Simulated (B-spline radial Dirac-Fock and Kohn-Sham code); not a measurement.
Elastic scattering of 33.5 keV positrons by atomic einsteinium

Level of theory: relativistic (Dirac) partial waves in the static field of the Dirac-Fock atom, without polarisation or absorption potentials; a radial B-spline solver.

| θ (°) | dσ/dΩ (a₀²/sr) | Sherman function |
| --- | --- | --- |
| 5 | 10.0 | 0.000 |
| 10 | 1.19 | 0.000 |
| 15 | 0.325 | 0.001 |
| 20 | 0.128 | 0.001 |
| 25 | 0.0629 | 0.002 |
| 30 | 0.0346 | 0.002 |
| 35 | 0.0206 | 0.002 |
| 40 | 0.0131 | 0.003 |
| 45 | 0.00874 | 0.003 |
| 50 | 0.00610 | 0.004 |
| 55 | 0.00442 | 0.004 |
| 60 | 0.00330 | 0.004 |
| 65 | 0.00254 | 0.004 |
| 70 | 0.00200 | 0.005 |
| 75 | 0.00160 | 0.005 |
| 80 | 0.00131 | 0.005 |
| 85 | 0.00109 | 0.005 |
| 90 | 0.000916 | 0.005 |
| 95 | 0.000783 | 0.005 |
| 100 | 0.000677 | 0.005 |
| 105 | 0.000593 | 0.005 |
| 110 | 0.000525 | 0.005 |
| 115 | 0.000470 | 0.005 |
| 120 | 0.000425 | 0.004 |
| 125 | 0.000387 | 0.004 |
| 130 | 0.000357 | 0.004 |
| 135 | 0.000331 | 0.003 |
| 140 | 0.000310 | 0.003 |
| 145 | 0.000293 | 0.003 |
| 150 | 0.000279 | 0.002 |
| 155 | 0.000268 | 0.002 |
| 160 | 0.000259 | 0.002 |
| 165 | 0.000252 | 0.001 |
| 170 | 0.000248 | 0.001 |
| 175 | 0.000245 | 0.000 |

The total elastic cross section is 1.96 a₀², the first transport cross section 0.0228 a₀² and the second, weighted with (3/2) sin²θ, 0.0522 a₀². The mean deflection is ⟨1 − cos θ⟩ = 0.0116, and 0.15 % of the collisions scatter beyond 90°.

Values without a named source are computed, but for edge energies of neutral atoms, which are taken from tables.
